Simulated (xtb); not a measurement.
xtb input:

```bash
xtb mol.xyz --gfnff --opt tight --chrg 1 --uhf 0
```
mol.xyz:
```
2

Pb    -0.00000000    -0.00000000    -0.75131942
Br     0.00000000     0.00000000     1.76023406
```

### Question
Which total energy does the run end on?

### Answer
1.29664 Eh (GFN-FF).
